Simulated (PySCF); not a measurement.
H₉Si₄ (SMILES [SiH3][SiH][SiH2][SiH3]), doublet, at a GFN2-xTB geometry.

Here is a job for PySCF.
```python
from pyscf import gto, scf, dft

mol = gto.M(
    atom='''
Si    2.10288089    1.55719553   -0.11006786
Si    1.30728363   -0.58975912   -0.25081520
Si   -0.80060273   -1.31732844    0.33452500
Si   -2.50338092    0.19889281   -0.03058452
H     3.29785080    1.73855812   -0.94212433
H     2.47307820    2.06553323    1.21946439
H     1.07494532    2.47420315   -0.61499304
H     2.34335668   -1.53978860    0.21473441
H    -1.07562296   -2.54906831   -0.43306047
H    -0.89654999   -1.79639903    1.73096861
H    -3.82095604   -0.25713727    0.41463498
H    -2.24713462    1.46425884    0.66136842
H    -2.63549988    0.51382883   -1.45379673
''',
    basis='pcseg-1',
    spin=1,
    verbose=4,
)

mf = dft.UKS(mol)
mf.xc = 'm062x'
mf = mf.density_fit(auxbasis='def2-universal-jkfit')
mf.kernel()
```

Task: What does this run give for the <S^2>, Mulliken (on the basis functions themselves) charges in atom order?

Result: 
```
Item                                                                                                                                                                                              Result
------------------------------------------------------------------  ------------------------------------------------------------------------------------------------------------------------------------
<S^2>                                                                                                                                                                                              0.755
Mulliken (on the basis functions themselves) charges in atom order  Si1 0.28, Si2 0.02, Si3 0.13, Si4 0.27, H5 -0.08, H6 -0.08, H7 -0.09, H8 -0.06, H9 -0.06, H10 -0.07, H11 -0.09, H12 -0.09, H13 -0.09
```

These values belong to the state on which the SCF converged, which isn't shown to be the lowest.

Task: Roughly what does it cost on one core?

Result: very roughly 40 core-seconds.
